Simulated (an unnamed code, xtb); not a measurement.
Molecule: CH2N, net charge 0, doublet state. 
Geometry from a B3LYP-D3(BJ)/def2-TZVP (unnamed code) optimisation:
```xyz
4

N      0.6782     0.2132     0.1933
C     -0.4611    -0.1449    -0.1314
H     -0.6437    -1.1146    -0.6137
H     -1.3376     0.4917     0.0492
```
Charge 0, spin multiplicity 2.

Harmonic wavenumbers from GFN2-xTB (xtb, at its own minimum), cm⁻¹: 851, 938, 1295, 1854, 2780, 2846.

Give the harmonic wavenumbers at B3LYP-D3(BJ)/def2-TZVP (unnamed code, finite differences of forces, unscaled).

935, 995, 1379, 1725, 2963, 3017 cm⁻¹. Zero-point energy 15.7 kcal/mol.

From these and the geometry, give the ideal-gas thermochemistry at 298.15 K and 1 atm (rigid rotor, harmonic oscillator).

Point group C2v, rotational symmetry number 2. Rotational constants 286.4, 39.52, 34.73 GHz. S(trans) 35.93, S(rot) 15.98, S(vib) 0.24, S(elec, spin only) 1.38, S 53.5 cal/(mol K). H(298) - H(0) 2.43 kcal/mol; G - E(el) 2.2 kcal/mol.
